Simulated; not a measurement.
Reactions of `O[SiH2][SiH2]O[SiH3]`.

Program: an electronic-structure code. Geometries: PBE0-D4/def2-TZVP. ΔE: electronic, gas phase. CCSD(T)/CBS is the MP2 limit (def2-TZVPP, def2-QZVPP) plus CCSD(T) − MP2 in def2-TZVPP, frozen cores. This one scheme is used for every species, atoms too. DFT in def2-TZVPP. Open shells (•) are unrestricted, without spin–orbit coupling. Spin–orbit coupling would lower the free atoms: a little for O, Si. def2 core potentials past Kr. For Cd outer-core shells are correlated without core-valence functions, so the limit isn't a true one: a few kJ/mol of doubt a bond, and 10 to 20 or more in all where bonds break to atoms. Scalar relativity is left out up to krypton. One conformer a species, not always the lowest.

| reaction | B2PLYP (kJ/mol) |
| --- | --- |
| `O[SiH2][SiH2]O[SiH3]` → `O[SiH3]` + `[SiH]O[SiH3]` | 168 |
| `O[SiH2][SiH2]O[SiH3]` + H–F → `O[SiH2][SiH2]F` + `O[SiH3]` | -29 |
| `O[SiH2][SiH2]O[SiH3]` + `[OH][Cd][F]` → `[F][Cd][O][SiH3]` + `O[SiH2][SiH2]O` | -4 |
| `O[SiH2][SiH2]O[SiH3]` + `O=CO` → `O=CO[SiH2][SiH2]O` + `O[SiH3]` | 7 |
| `O[SiH2][SiH2]O[SiH3]` → 8 H• + 2 O• + 3 Si• | 4297 |
| `O[SiH2][SiH2]O[SiH3]` + `[NH2][ZnH]` → `O[SiH2][NH][ZnH]` + `[SiH3]O[SiH3]` | -108 |
| `O[SiH2][SiH2]O[SiH3]` → `O[SiH]` + `[SiH3]O[SiH3]` | 157 |
| `O[SiH2][SiH2]O[SiH3]` + H–F → `F[SiH2]O[SiH3]` + `O[SiH3]` | -180 |
| `O[SiH2][SiH2]O[SiH3]` + H₂O → `O[SiH2][SiH2]O` + `O[SiH3]` | 14 |
| `O[SiH2][SiH2]O[SiH3]` + CH₃OH → `CO[SiH2]O[SiH3]` + `O[SiH3]` | -135 |

Q: Give the CCSD(T)/CBS values in the same order. (An estimate is asked.)

A: the program gave: 179, -20, -1, 5, 4379, -107, 169, -168, 21, -129 kJ/mol.

Largest T1 diagnostic: 0.017, for `[OH][Cd][F]`.

Wall-clock times of runs on species here (2 to 13 atoms): PBE0-D4/def2-TZVPP single point (18 runs), 0.15 to 5 s each on 2 to 4 threads, plus one NVIDIA H100 GPU for one of the runs; PBE0-D4/def2-TZVP vibrational analysis (15 runs), 0.8 s to 4 min each on 2 to 4 threads. They ran on various AMD EPYC and Arm Neoverse processors (where recorded). Some hosts and some GPUs were shared with other jobs. The program was a development build.
